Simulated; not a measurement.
The americium ion Am2+, 93 electrons, occupied as [Rn] 5f6 6d1 (not the ground configuration). Calculated with a radial shooting solver on a logarithmic mesh with Libxc functionals: Dirac Kohn-Sham, PBE, spin-unpolarised, spherical densities, finite nucleus; open shells fill j = l - 1/2 first; Fermi nuclear charge, rms radius 5.9048 fm. Some entries of the table are withheld. Estimate them.

orbital,occ.,eigenvalue (eV),<r^2> (bohr^2)
1s1/2,2,-125094.2,0.0002391
2s1/2,2,(1),0.003502
2p1/2,2,-22874.92,(2)
2p3/2,4,-18380.85,(3)
3s1/2,2,-6047.685,0.02267
3p1/2,2,-5680.851,0.02028
3p3/2,4,-4636.687,0.02635
3d3/2,4,-4051.355,0.01969
3d5/2,6,-3843.334,0.02130
4s1/2,2,-1581.460,0.1044
4p1/2,2,-1413.172,0.1036
4p3/2,4,-1136.534,0.1303
4d3/2,4,-867.7077,0.1286
4d5/2,6,-817.3558,0.1370
4f5/2,6,(4),0.1282
4f7/2,8,(5),0.1322
5s1/2,2,-368.1289,0.4397
5p1/2,2,-300.9578,(6)
5p3/2,4,-232.9413,(7)
5d3/2,4,-134.0591,0.7413
5d5/2,6,-123.9039,0.7932
6s1/2,2,-66.8266,2.124
6p1/2,2,-47.0635,2.647
6p3/2,4,-35.9916,3.542
5f5/2,6,(8),1.937
5f7/2,0,(9),2.065
7s1/2,0,-15.5170,12.77
6d3/2,1,(10),7.705
6d5/2,0,(11),8.421
7p1/2,0,-11.4696,17.85
7p3/2,0,-10.0045,22.40

Answer. 
(1) 2s1/2 eigenvalue (eV): -23665.56
(2) 2p1/2 <r^2> (bohr^2): 0.002392
(3) 2p3/2 <r^2> (bohr^2): 0.003553
(4) 4f5/2 eigenvalue (eV): -463.5599
(5) 4f7/2 eigenvalue (eV): -450.0767
(6) 5p1/2 <r^2> (bohr^2): 0.4737
(7) 5p3/2 <r^2> (bohr^2): 0.5961
(8) 5f5/2 eigenvalue (eV): -19.6554
(9) 5f7/2 eigenvalue (eV): -18.4135
(10) 6d3/2 eigenvalue (eV): -14.7737
(11) 6d5/2 eigenvalue (eV): -13.9998

Run time: the calculation behind this took 0.34 s of wall time on one thread (processor not recorded).
